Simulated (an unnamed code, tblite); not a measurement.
Cost and result up the ladder for fac-W(CS)3(CO)3 (WC₆S₃O₃) (13 atoms). Charge 0, multiplicity 1. Geometry: PBE-D4/def2-SVP.

```xyz
13

W    -0.0140   -0.0624    0.0261
C     0.2634    0.3648   -1.9465
S     0.4827    0.7275   -3.4503
C    -0.2925   -0.4635    2.0823
O    -0.4398   -0.6574    3.2125
C    -1.1903    1.5924    0.1938
S    -2.0663    2.8816    0.3023
C     1.2378   -1.7534   -0.1748
O     1.9402   -2.6631   -0.2997
C     1.6107    1.0808    0.4773
S     2.8427    1.9855    0.8010
C    -1.7170   -1.2122   -0.4687
O    -2.6575   -1.8205   -0.7553
```

The unnamed code on 4 threads of Arm Neoverse V2 on a shared host. Times are rough, summed over both states, and most runs start from the orbitals of an earlier one. PBE0-D4/def2-TZVP serves as the yardstick here, not as an exact answer. The other state is a doublet.

In the def2 sets W takes a core potential; there is no spin–orbit coupling. The xTB rows come from tblite.

Raw xTB energies of ions are shifted by several eV.

```json
{"level": "GFN1-xTB", "functions": "72", "wall time": "-", "vertical IE (eV)": "14.04", "difference from PBE0-D4/def2-TZVP (eV)": "5.99"}
{"level": "GFN2-xTB", "functions": "72", "wall time": "-", "vertical IE (eV)": "12.27", "difference from PBE0-D4/def2-TZVP (eV)": "4.22"}
{"level": "PBE-D4/def2-TZVP (with forces)", "functions": "430", "wall time": "63 s", "vertical IE (eV)": "8.07", "difference from PBE0-D4/def2-TZVP (eV)": "0.03"}
{"level": "PBE0-D4/def2-TZVP", "functions": "430", "wall time": "2.1 min", "vertical IE (eV)": "8.05", "difference from PBE0-D4/def2-TZVP (eV)": "0.00"}
```
